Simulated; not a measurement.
All-electron atom: Be2+ in [He]. All-electron calculation, non-relativistic Kohn-Sham, LB94 model potential, spin-unpolarised, spherical densities, point nucleus. Program: a radial shooting solver on a logarithmic mesh with Libxc functionals.

Unscreened Slater integrals over Kohn-Sham orbitals (cm^-1). Empty in this configuration: 2s.

\begin{tabular}{lr}
integral & value \\ \hline
F0(1s,1s) & 496720 \\
F0(1s,2s) & 148780 \\
G0(1s,2s) & 14337 \\
F0(2s,2s) & 105950 \\
\end{tabular}

The run behind this took 0.16 s of wall time on one thread (processor not recorded).
